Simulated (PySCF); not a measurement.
Al(Cl)3(OH2) (AlCl₃H₂O), SMILES O.[Cl][Al]([Cl])[Cl] (of its parts, which are bonded in the computed structure), neutral, multiplicity 1. Atoms are numbered in the order given.

```xyz
7

Al     0.0266    -0.0548     0.0000
Cl     0.1679    -2.1548     0.0000
Cl     0.4765     0.9593     1.8149
Cl     0.4765     0.9593    -1.8149
O     -1.8935     0.3685     0.0000
H     -2.1267     0.8910    -0.7878
H     -2.1267     0.8910     0.7878
```

Coordinates come from a B3LYP-D3(BJ)/def2-SVP optimisation. The structure was generated by enumeration; whether it is a known compound was not checked.

The numbers are results of PBE/def2-TZVP (PySCF), not measurements.

Gas-phase values at a fixed geometry.

Computed frontier levels, gap, dipole moment and polarisability:
highest occupied level: -7.33 eV
lowest empty level: -1.74 eV
orbital gap: 5.58 eV
dipole moment: 4.91 D
quadrupole, principal values (traceless, Buckingham form, about the centre of nuclear charge): -9.82, -6.68, 16.49 D·Å
mean static polarisability: 65.9 bohr³ (9.76 Å³)
polarisability, principal values: 57.6, 69.7, 70.3 bohr³
